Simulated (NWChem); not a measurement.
BNH₄Cl₂; SMILES of its parts ClBCl.N

```xyz
8

B     -0.2029     0.5430     0.0000
H     -0.3775     1.7418     0.0000
Cl     0.5841    -0.0710     1.5448
Cl     0.5841    -0.0710    -1.5448
N     -1.6661    -0.1511     0.0000
H     -1.5573    -1.1692     0.0000
H     -2.1934     0.1157     0.8344
H     -2.1934     0.1157    -0.8344
```
Atoms are numbered in this order, from 1.

Level: PBE0/def2-SVP (NWChem), optimised geometry, unscaled harmonic frequencies. 

```csv
frequency (cm⁻¹),IR intensity (km/mol)
176,0.3
238,3.4
257,11.0
347,14.6
608,4.8
680,71.9
740,44.7
875,26.9
903,49.1
1083,214.8
1113,98.3
1328,181.1
1594,35.0
1606,22.1
2587,163.1
3463,14.3
3586,62.3
3602,55.1
```

```json
{
  "zero_point_energy": "35.4 kcal/mol",
  "thermal correction to the enthalpy at 298.15 K (with zero-point energy)": "39.4 kcal/mol",
  "heat capacity Cv": "17.4 cal/(mol K)",
  "entropy at 298.15 K and 1 atm (symmetry number 1)": "74.8 cal/(mol K)",
  "dipole_moment": "6.44 D"
}
```

Rigid rotor and harmonic oscillator.
